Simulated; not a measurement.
Reactions of `B[SiH2][CH2][InH2]`.

Computed with an electronic-structure code on PBE0-D4/def2-TZVP structures; ΔE is electronic, products minus reactants. CCSD(T)/CBS adds triple-zeta CCSD(T) − MP2 to the extrapolated MP2 energy (def2 sets, frozen cores). This one scheme is used for every species. Functionals use def2-TZVPP. B3LYP here is the variant with VWN-RPA as its local correlation; programs differ in this. def2 core potentials past Kr. For Br, In outer-core shells are correlated without core-valence functions, which leaves a few kJ/mol of doubt a bond. Scalar relativity is left out up to krypton. One conformer a species, not always the lowest.

```csv
reaction,PBE0-D4 (kJ/mol),ωB97M-V (kJ/mol),B3LYP-D4 (kJ/mol),ωB97X-V (kJ/mol)
`B[SiH2][CH2][InH2]` + `BrC1BO1` → `[InH2][CH]1BO1` + `B[SiH2]CBr`,26,23,19,21
`B[SiH2][CH2][InH2]` + `BN` → `BNB` + `[SiH3][CH2][InH2]`,-119,-128,-129,-125
`B[SiH2][CH2][InH2]` + `O[SiH2]F` → `B[SiH2]O[SiH2]F` + `[CH3][InH2]`,-83,-90,-99,-93
`B[SiH2][CH2][InH2]` + `COCN` → `BNCOC` + `[SiH3][CH2][InH2]`,-165,-172,-174,-167
`B[SiH2][CH2][InH2]` + `C=N` → `B[SiH2]C=N` + `[CH3][InH2]`,19,21,14,19
`B[SiH2][CH2][InH2]` + `C[S][AlH][OH]` → `C[S][AlH][O][InH2]` + `B[SiH2]C`,-56,-61,-70,-66
`B[SiH2][CH2][InH2]` + `C=N` → `C=[N][InH2]` + `B[SiH2]C`,-1,-1,-10,-5
`B[SiH2][CH2][InH2]` + `BS` → `BSB` + `[SiH3][CH2][InH2]`,-87,-91,-91,-89
`B[SiH2][CH2][InH2]` + `OCF` → `B[SiH2]C(O)F` + `[CH3][InH2]`,38,34,30,32
`B[SiH2][CH2][InH2]` + NH₃ → `B[SiH2]CN` + `[InH3]`,87,87,83,81
```

Give the CCSD(T)/CBS values in the same order. (An estimate is asked.)

Computed: 25, -123, -85, -165, 27, -61, 3, -88, 44, 104 kJ/mol.

Largest T1 diagnostic: 0.016, for `[InH2][CH]1BO1`.

Wall-clock times of runs on species here (4 to 13 atoms): PBE0-D4/def2-TZVPP single point (25 runs), 0.46 to 4.9 s each; wB97X-V/def2-TZVPP single point (25 runs), 1.6 to 14 s each; PBE0-D4/def2-TZVP relaxation (25 runs), 2.4 s to 3.1 min each; PBE0-D4/def2-TZVP vibrational analysis (20 runs), 7.5 s to 3.7 min each. They ran on 2 to 4 threads of various AMD EPYC, Arm Neoverse and Intel Xeon processors (where recorded). Some hosts were shared, and the program was a development build.
